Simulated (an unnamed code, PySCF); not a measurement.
Gas-phase reaction (SMILES): FOF + 2 [H][H] (H2) → 2 F (HF) + O (H2O); energy of full hydrogenation.

Geometries: B3LYP-D3(BJ)/def2-TZVP minima from the unnamed code. Valence correlation only, unless marked. Spin-orbit coupling is left out. No relativistic terms. CBS(X,Y): correlation extrapolated as X^-3; Hartree-Fock from the larger set. Unstable Hartree-Fock reference: FOF. Thermal terms are rigid-rotor harmonic-oscillator values from B3LYP-D3(BJ) frequencies (PySCF) at 298.15 K and 1 atm. 1 Eh = 627.5095 kcal/mol.

```tsv
species	E, CCSD(T)/CBS(cc-pVTZ,cc-pVQZ) (unnamed code) (Eh)	E, PBE0-D4/def2-TZVPD (unnamed code + dftd4) (Eh)	H - E (Eh)	G - E (Eh)
FOF	-274.48265	-274.51912	0.00954	-0.01846
[H][H] (H2)	-1.17450	-1.16831	0.01336	-0.00144
F (HF)	-100.39146	-100.39487	0.01259	-0.00713
O (H2O)	-76.37426	-76.38102	0.02495	0.00353
```

Task: Work out ΔE and ΔH, ΔG, ΔS and the equilibrium constant at 298.15 K at the first level, then ΔH at the second.

Result: 
1. ΔE = [2×(-100.39146) + (-76.37426)] - [(-274.48265) + 2×(-1.17450)] = -0.32553 Eh = -204.3 kcal/mol at CCSD(T)/CBS(cc-pVTZ,cc-pVQZ).
2. The terms H - E add up to 0.01387 Eh, so ΔH = (-0.32553 + (0.01387))×627.5095 = -195.6 kcal/mol.
3. The terms G - E add up to 0.01061 Eh, so ΔG = -197.6 kcal/mol, and ΔS = (0.01387 - (0.01061))×627509.5/298.15 = 6.9 cal/(mol K).
4. log10 K = -ΔG/(RT ln 10) = 144.8, with RT ln 10 = 1.3642 kcal/mol.
5. At PBE0-D4/def2-TZVPD the same steps give ΔE = -197.7 and ΔH = -189.0 kcal/mol, a shift of +6.6 from the first level.
6. Tabulated enthalpies of formation (FOF 5.9 kcal/mol, ATcT 1.112; [H][H] (H2) 0.0 kcal/mol, zero by definition; F (HF) -65.2 kcal/mol, ATcT 1.112; O (H2O) -57.8 kcal/mol, ATcT 1.112) give ΔH = -194.1, so the errors are -1.5 and +5.1 kcal/mol; the tables hold anharmonic motion, scalar relativity, which both levels lack, and core correlation, which the frozen-core level lacks.
